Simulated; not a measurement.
Trial structure: [C4H9O2Si]+, multiplicity 1.

```xyz
16

C     -2.8055    -0.6720     0.0193
C     -1.5747    -1.1024     0.1911
Si    -0.0251    -0.1007     0.0307
O      1.4758    -0.5414     0.1327
C      2.2935    -1.6858     0.2528
O     -0.2959     1.4470    -0.1657
C      0.2247     2.7225    -0.3846
H     -3.0725     0.3288    -0.1534
H     -3.6410    -1.3553     0.1315
H     -1.3974    -2.2036     0.4682
H      2.0557    -2.2588     1.1314
H      3.3404    -1.3215     0.3448
H      2.1715    -2.3244    -0.6190
H      1.1181     2.9093     0.2715
H      0.6308     2.7649    -1.4129
H     -0.4984     3.3934    -0.2384
```
Charge +1, spin multiplicity 1.

Task: Where does a relaxation with r2SCAN/def2-SVP, unrestricted take it?

Result: After 49 energy evaluations the energy has fallen by 12.7 kcal/mol and the intended bonds are there. The end point (Cs): minimum.

Final geometry:
Bond lengths (Å): C1–C2 1.350, C1–H8 1.096, C1–H9 1.096, C2–Si3 1.802, C2–H10 1.097, Si3–O4 1.588, Si3–O6 1.587, O4–C5 1.440, C5–H11 1.099, C5–H12 1.097, C5–H13 1.097, O6–C7 1.444, C7–H14 1.098, C7–H15 1.097, C7–H16 1.097; angles (°): C2–C1–H8 122.5, C2–C1–H9 120.7, H8–C1–H9 116.8, C1–C2–Si3 120.4, C1–C2–H10 120.6, Si3–C2–H10 119.0, C2–Si3–O4 125.8, C2–Si3–O6 117.0, O4–Si3–O6 117.1, Si3–O4–C5 140.1, O4–C5–H11 111.2, O4–C5–H12 107.6, O4–C5–H13 107.6, H11–C5–H12 110.3, H11–C5–H13 110.3, H12–C5–H13 109.8, Si3–O6–C7 136.1, O6–C7–H14 110.7, O6–C7–H15 107.5, O6–C7–H16 107.5, H14–C7–H15 110.6, H14–C7–H16 110.6, H15–C7–H16 109.8.

No other multiplicity that converged ends lower. At the end point <S²> = 0.00. Bonds are judged by distance (1.2 times the sum of covalent radii, 1.32 for bridging hydrogen, 1.5 where pieces are held stiffly; atoms across a flat four-ring of two O, N, S or halogen bridges, and doubly bridged s-block atoms, are not joined).
